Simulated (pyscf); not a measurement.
Thermochemistry of product channels of [H₃C–Ga–CH₃]• on the doublet surface, in kcal/mol, from ωB97M-D3(BJ)/def2-TZVP energies (ideal gas, harmonic vibrations, one conformer). Structures and frequencies: ωB97X-D3(BJ)/def2-SVP in PySCF.

```json
[
 {"products": "•H₂C–GaH–CH₃", "ΔE": "___", "ΔH(298 K)": "+18.2"},
 {"products": "[H₃C–CH₂–GaH]•", "ΔE": "___", "ΔH(298 K)": "+10.2"}
]
```

Q: Some entries are withheld; supply them.

A: 
- •H₂C–GaH–CH₃, ΔE: +21.3
- [H₃C–CH₂–GaH]•, ΔE: +10.8

These are energies of the channels, which say nothing of barriers. The structure of [H₃C–CH₂–GaH]• keeps one small imaginary mode (26i cm⁻¹), so it isn't strictly a minimum. That mode is counted in its ΔH(298 K) as a real vibration of 26 cm⁻¹. Elements up to Kr have no core potential and no relativistic terms here.
